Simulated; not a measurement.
Ideal-gas functions of BFH$_{4}$O$_{2}$Si (`OB(O)[SiH2]F`) at 298.15 K and 1 bar, from a frequency run at PBE0-D4/def2-TZVP.

Molar mass 93.93 g/mol, point group C1 (symmetry number 1), electronic degeneracy 1, moments of inertia 72.631, 220.333, 273.705 u Å². Harmonic wavenumbers (cm⁻¹, unscaled): 24, 125, 239, 342, 417, 528, 575, 591, 660, 740, 855, 905, 951, 996, 1012, 1306, 1418, 2192, 2214, 3822, 3906.

Use S(trans) = R[1.5 ln M + 2.5 ln T − 1.1517]; rotational temperatures θ = 24.2544 K / I; S(rot) = R[ln(√π/σ · √(T³/θAθBθC)) + 1.5]; for each mode x = 1.438777 ν̃/T, S = R[x/(eˣ − 1) − ln(1 − e⁻ˣ)] and H = RT x/(eˣ − 1); 1 cm⁻¹ = 0.0119627 kJ/mol; R = 8.31446 J/(mol·K).

Q: By hand: the entropy, in J/(mol·K).

A: Translation 165.5. Rotation: θ = 0.3339, 0.1101, 0.0886 K, giving 112.1. Vibration, mode by mode: 26.24, 12.64, 7.57, 5.03, 3.77, 2.48, 2.07, 1.95, 1.49, 1.10, 0.70, 0.57, 0.48, 0.40, 0.37, 0.11, 0.07, 0.00, 0.00, 0.00, 0.00, in all 67.1. Electronic 0.0. Sum 344.7 J/(mol·K).

Q: By hand: H − E and G − E in kJ/mol, counted from the electronic energy.

A: Zero-point energy ½ × 23818 × 0.0119627 = 142.5; thermal vibration 9.9; translation, rotation and pV give 4 RT = 9.9. H − E = 162.3 kJ/mol, and G − E = 162.3 − 298.15 × 344.7/1000 = 59.5 kJ/mol.

Vibration gives 19 % of the entropy, 38.9 J/(mol·K) of it from the modes under 150 cm⁻¹: soft modes count most, and the harmonic formula is weakest for them. The sum counts one conformer and one mirror image; others add a mixing term.

Wall-clock times of runs on this molecule (9 atoms): PBE0-D4/def2-TZVP relaxation, 78 s; PBE0-D4/def2-TZVP vibrational analysis, 3.1 min. They ran on 2 threads of Intel Xeon Platinum 8259CL. The hosts were shared, so the times are rough. The program was a development build.
